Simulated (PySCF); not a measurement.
Successive ionisation energies of one element at GMP2 (screened spin-orbit), starting from the ion with 22 electrons. Calculated with PySCF 2.14, two-component X2C-1e (Gaussian nucleus, no Breit or QED terms), each ion in its own even-tempered basis; GMP2 freezes the deep shells of the larger ions and drops the highest virtual spinors; eV.

8655.9, 8834.7, 9030.3, 9212.0, 9724.0, 9881.5, 10053.0, 10212.5, 11430.3, 11619.3, 12004.6, 12180.5

Which element is it?

Uranium (U, Z = 92); the list starts at U⁷⁰⁺. The hydrogenic estimate 13.606 eV × (q + 1)²/n² with q = 70 and n = 3 gives 7620.7 eV for the first entry, a lower bound because the other electrons screen the nucleus only in part.
